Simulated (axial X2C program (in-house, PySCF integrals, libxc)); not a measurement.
Potential curves of AtN, two-component

Computed with an in-house relativistic program for diatomic molecules. Two-component (2c) means X2C with spin–orbit coupling and atomic mean-field two-electron Coulomb and Gaunt terms. Basis: At dyall-cv3z [12s14p10d5f1g], N dyall-av3z [7s7p3d2f] (cores contracted in-house); Gaussian nuclei, density fitting, unrestricted open shells. Masses: At 209.987 u, N 14.003 u.

State: Ω = 1 (⟨Sz⟩ = 1.00, ⟨Lz⟩ = 0.00 at TPSS). Energies in cm⁻¹ from the fragments at the same level (At + N). Fits are polynomials in 1 − R0/R over 0.85 to 1.23 times the lowest point R0.

```csv
R (Å),TPSS
1.8261,-5973
1.9101,-10085
1.9731,-11869
2.0360,-12840
2.0990,-13203
2.1725,-13065
2.2459,-12502
2.3404,-11376
2.4558,-9675
2.6238,-7071
```

The state is a single determinant with fixed occupations, the lowest that a limited PBE0 search found. De is counted from the lowest determinant-based energies of the atoms at the same level, without counterpoise correction. Density functionals use the spin component along the axis (collinear). The functionals have no current-density term, which raises determinants with orbital currents, atoms included. With several unpaired electrons one determinant need not be a pure state. Open-shell Ω = 0 determinants with evenly filled partner blocks cannot be reached by this program, so the Ω shown need not be the lowest component. This is the Ω = 1 component of a π² triplet; the 0⁺ component is not one determinant and can lie lowest.

(1) Fit the TPSS curve near its minimum: give the equilibrium distance, the harmonic wavenumber and the well depth.

## Answers

(1) At TPSS, 2c: Re = 2.116 Å, ωe ≈ 517 cm⁻¹, De = 1.64 eV to At + N; Be follows as 0.287 cm⁻¹.

Cost: the calculation behind this (2 atoms in its input) needed 12 s on one thread of Arm Neoverse V2. The host was shared, so the time is rough.
